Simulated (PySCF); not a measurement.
Orbital gap (eV) of eight compounds of closed-shell metals: PBE beside PBE0, computed with PySCF for isolated molecules in the bases named; differences from unrounded values. The eight are the first of their class met in an unordered collection, after screening for sound electronic states; none was chosen by its value. Each molecule has one DFT geometry for both levels.

| molecule | basis | PBE0 | PBE | difference |
|---|---|---|---|---|
| Al(F)(NCO)(OH) (CHAlFNO2), SMILES [Al]([N]=C=O)([F])[OH] | def2-TZVP | 8.06 | 5.73 | -2.33 |
| Al(F)(Me)2(OH2) (C₂H₈AlFO), SMILES O.[CH3][Al]([CH3])[F] (of its parts, which are bonded in the computed structure), neutral, multiplicity 1 | def2-TZVP | 7.04 | 4.85 | -2.20 |
| Zn(SeH)(GeH3) (GeH4SeZn), SMILES [SeH][Zn][GeH3] | def2-TZVPD | 5.73 | 3.95 | -1.79 |
| Zn(OMe)(NH2) (CH5NOZn), SMILES C[O][Zn][NH2] | def2-TZVP | 6.40 | 4.19 | -2.21 |
| Al(Cl)2(OMe) (CH3AlCl2O), SMILES [Al]([O]C)([Cl])[Cl] | def2-TZVP | 7.71 | 5.31 | -2.40 |
| Al2(mu-H)2(F)4 (Al₂F₄H₂), SMILES [F][AlH][F].[F][AlH][F] (of the two monomers; the molecule is their bridged dimer), neutral, multiplicity 1 | def2-TZVP | 8.77 | 6.32 | -2.45 |
| Zn(OH)(OSiH3) (H4O2SiZn), SMILES [OH][Zn][O][SiH3] | def2-TZVP | 7.01 | 4.60 | -2.41 |
| Ga(F)(SiH3)2 (FGaH6Si2), SMILES [SiH3][Ga]([SiH3])[F] | def2-TZVP | 5.24 | 3.45 | -1.79 |

PBE lies below PBE0 in 8 and above it in 0 of the eight; the mean signed difference is -2.20 and the largest -2.45 eV.
